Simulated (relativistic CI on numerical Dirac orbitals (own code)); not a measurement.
**At³²⁺: sensitivity of the levels to the model**

Base calculation: Dirac-Coulomb-Breit CI, KLI orbitals optimised for each configuration, a model potential for QED, unscaled Slater integrals.

CI space (outside the closed core [Ar] 3d10 4p6 4d10): 4s2 4f7, 4s2 4f6 5s, 4s2 4f5 5s2, 4s 4f8, 4f9. Levels of other configurations are missing.

Variants: (1) valence Slater integrals scaled by 0.9; (2) one mean potential for all configurations; (3) only the first configuration. Shifts of the energy above 4s2 4f7 8S°_7/2, in cm⁻¹, for the lowest level and the first level of each name with at least 55 % of one term (blank where a level changes its place among those of its configuration and J or its character, or is not in the variant):

| Level | Base | Δ(1) | Δ(2) | Δ(3) |
| --- | --- | --- | --- | --- |
| 4s2 4f7 8S°_7/2 | 0.0 | 0.0 | 0.0 | 0.0 |
| 4s2 4f7 6I°_15/2 | 118887.5 | -8840.3 | +507.6 | -11.6 |
| 4s2 4f7 6D°_1/2 | 152489.3 | -8094.0 | +170.8 | -40.6 |
| 4s2 4f7 4N°_21/2 | 183889.6 | -13197.0 | +671.3 | -19.1 |

At this charge energies of transitions that change n are usually good to better than 1 %, and those within a shell (Δn = 0) to a few per cent. Terms inside the open d or f shell come out 10 to 20 % too wide with unscaled integrals.

Ionisation energy from the two ground configurations alone: base 1238.63 eV; valence Slater integrals scaled by 0.9 1237.57 eV. The NIST ASD value (theoretical) is 1250 eV.

LS names give the leading component of a level, which can be under half, so a name can repeat, a term be missing and a line seem to break the LS rules.

Timing: 4 timed runs behind this took 0.29 to 1 s of wall time each, on one thread (processor not recorded).
